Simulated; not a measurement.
Problem. These are the eigenvalues of the occupied orbitals of an atom or ion with whole-number occupations (Ry). All-electron calculation, scalar-relativistic Kohn-Sham, BLYP, spin-unpolarised, spherical densities, finite nucleus; Fermi nuclear charge, rms radius of each element as measured or else 0.836 A^(1/3) + 0.57 fm. Program: a radial shooting solver on a logarithmic mesh with Libxc functionals.

orbital  eigenvalue
1s        -9958.949
2s        -1908.872
2p        -1548.763
3s        -491.6363
3p        -393.1106
3d        -315.6422
4s        -129.7873
4p        -97.67997
4d        -68.19034
4f        -37.98478
5s        -29.62273
5p        -19.39044
5d         -9.40917
6s         -4.24267
6p         -1.89466
5f         -0.41568
7s         -0.36961
7p         -0.11133

Which element is it, and in what charge state? The configuration may be excited.

Solution. Z = 98, californium, charge 0: Cf in [Rn] 5f10 7s1 7p1. The list shows which subshells hold electrons but not how many an open one holds; the 1s level, -4979.5 hartree, gives Z - s = 99.8 by -(Z - s)^2/2, which with screening and relativity narrows Z to a few neighbours, and the depths of the outer levels then fix element, charge and occupations together.

Cost: the calculation behind this needed 0.2 s on one thread (processor not recorded).
